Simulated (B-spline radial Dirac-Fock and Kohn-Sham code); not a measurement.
**The Lr atom: differential elastic cross section for electrons at 100 eV**

Model: relativistic (Dirac) partial waves in the static field of the Dirac-Fock atom with Furness-McCarthy exchange, without polarisation or absorption potentials. Program: an atomic code on a B-spline grid. Below a few hundred eV the neglected polarisation potential matters, most of all at small angles.

The run's input, task.json:

```json
{"items": [{
  "Z": 103,
  "q": 0,
  "cfg": [[1, 0, 2], [2, 0, 2], [2, 1, 6], [3, 0, 2], [3, 1, 6], [3, 2, 10], [4, 0, 2], [4, 1, 6], [4, 2, 10], [4, 3, 14], [5, 0, 2], [5, 1, 6], [5, 2, 10], [5, 3, 14], [6, 0, 2], [6, 1, 6], [7, 0, 2], [7, 1, 1]],
  "A": 266,
  "rrms": 5.9465,
  "do": "elastic",
  "energies": [[100, 0]],
  "theta": [0, 1, 2, 3, 5, 7, 10, 15, 20, 25, 30, 40, 50, 60, 70, 80, 90, 100, 110, 120, 130, 140, 150, 160, 170, 180]
}]}
```

Command: `python xray2_run.py task.json out`

| θ (°) | dσ/dΩ (Å²/sr) | Sherman function |
| --- | --- | --- |
| 0 | 80.5 | 0.000 |
| 1 | 79.7 | 0.001 |
| 2 | 77.5 | 0.002 |
| 3 | 73.9 | 0.003 |
| 5 | 63.9 | 0.005 |
| 7 | 52.0 | 0.007 |
| 10 | 35.1 | 0.013 |
| 15 | 15.7 | 0.025 |
| 20 | 6.31 | 0.044 |
| 25 | 2.18 | 0.066 |
| 30 | 0.566 | 0.055 |
| 40 | 0.151 | -0.554 |
| 50 | 0.320 | -0.254 |
| 60 | 0.161 | -0.201 |
| 70 | 0.0214 | 0.491 |
| 80 | 0.0583 | 0.409 |
| 90 | 0.0737 | 0.112 |
| 100 | 0.0271 | -0.705 |
| 110 | 0.112 | -0.315 |
| 120 | 0.325 | -0.087 |
| 130 | 0.366 | -0.021 |
| 140 | 0.130 | 0.045 |
| 150 | 0.0207 | 0.066 |
| 160 | 0.483 | -0.022 |
| 170 | 1.30 | -0.010 |
| 180 | 1.72 | 0.000 |

The total elastic cross section is 12.8 Å², the first transport cross section 2.87 Å² and the second, weighted with (3/2) sin²θ, 2.46 Å². The mean deflection is ⟨1 − cos θ⟩ = 0.223, and 11 % of the collisions scatter beyond 90°.

On this grid of angles the cross section has minima near 40°, 70°, 100°, 150°, from interference among the few low partial waves with large phase shifts.

Values without a named source are computed, but for edge energies of neutral atoms, which are taken from tables.
